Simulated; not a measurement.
The mean radii <r> (bohr) of the occupied orbitals of an atom or ion are listed with their occupations. Method: scalar-relativistic Kohn-Sham, PBE, spin-polarised, spherical densities, finite nucleus; Fermi nuclear charge, rms radius of each element as measured or else 0.836 A^(1/3) + 0.57 fm; computed with a radial shooting solver on a logarithmic mesh with Libxc functionals.

| orbital | occ. | <r> |
|---|---|---|
| 1s up | 1 | 0.01529 |
| 1s down | 1 | 0.01528 |
| 2s up | 1 | 0.06372 |
| 2s down | 1 | 0.06371 |
| 2p up | 3 | 0.05811 |
| 2p down | 3 | 0.05811 |
| 3s up | 1 | 0.1551 |
| 3s down | 1 | 0.1551 |
| 3p up | 3 | 0.1546 |
| 3p down | 1 | 0.1547 |

Name the element and its charge. Open shells, if any, are filled with parallel spins first.

Answer. Z = 85, astatine, charge +69: At69+ in [Ne] 3s2 3p4. The 1s radius gives Z: for a bare nucleus <r> = (2 gamma + 1)/(2Z) with gamma = sqrt(1 - (Z/c)^2), 0.01511 bohr for Z = 85, and screening makes it slightly larger (0.01529 here). The occupations add up to 16, and the charge is Z minus that.

Run time: the run behind this took 0.15 s (wall time) on one thread (processor not recorded).
